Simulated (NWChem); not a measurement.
# CH3NO2Si; SMILES O[Si@H]1N=CO1

```xyz
8

O     -0.0162    -1.8576    -0.4091
Si     0.0496    -0.4507     0.4229
N      1.1391     0.8537    -0.0790
C      0.0436     1.4971    -0.2661
O     -1.1003     0.7873    -0.0530
H      0.1305    -1.8362    -1.3603
H     -0.0498    -0.8014     1.8507
H     -0.0777     2.5507    -0.5651
```
Atoms are numbered in this order, from 1.

All runs: NWChem. Pople sets run with spherical d functions. Coordinates come from a PBE0/def2-SVP optimisation. B3LYP is NWChem's, with the RPA form of VWN correlation. Ions are spin-unrestricted doublets at the neutral geometry; other ion states weren't tried.

### Question
Order these by “−ε(HOMO) (eV)”, lowest first: B3LYP/6-31+G*; LDA (Slater exchange, VWN5)/6-31+G*; Hartree-Fock/6-31+G*.

### Answer
LDA (Slater exchange, VWN5)/6-31+G* (6.68), B3LYP/6-31+G* (7.81), Hartree-Fock/6-31+G* (11.50)
